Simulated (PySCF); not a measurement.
Al(H)2(Me)(PH3) (CH8AlP), SMILES P.[CH3][AlH2] (of its parts, which are bonded in the computed structure), neutral, multiplicity 1. Atoms are numbered in the order given.

```xyz
11

Al     0.7816    -0.8364     0.0000
H      1.5957    -0.6751     1.3674
H      1.5957    -0.6751    -1.3674
C     -0.9007    -1.8787     0.0000
H     -0.6720    -2.9600     0.0000
H     -1.5219    -1.6897    -0.8924
H     -1.5219    -1.6897     0.8924
P     -0.1924     1.5508     0.0000
H     -1.0251     1.9613     1.0732
H     -1.0251     1.9613    -1.0732
H      0.7035     2.6503     0.0000
```

Geometry: B3LYP-D3(BJ)/def2-SVP.

Method: PySCF with B3LYP/pcSseg-1.

GIAO shieldings, no solvent; atoms alike by connectivity are averaged. δ = σ(ref) − σ: ¹H against TMS (σ = 31.68 ppm); ¹³C against TMS (σ = 181.3 ppm); ³¹P against PH3 (σ = 567.1 ppm), references at their B3LYP-D3(BJ)/def2-TZVP geometries, non-relativistic.

Computed chemical shifts:
```csv
nucleus,atoms,count,δ (ppm)
¹H,"H2, H3",2,4.32
¹H,"H9, H10, H11",3,3.48
¹H,"H5, H6, H7",3,-0.25
¹³C,C4,1,-11.8
³¹P,P8,1,62.2
```
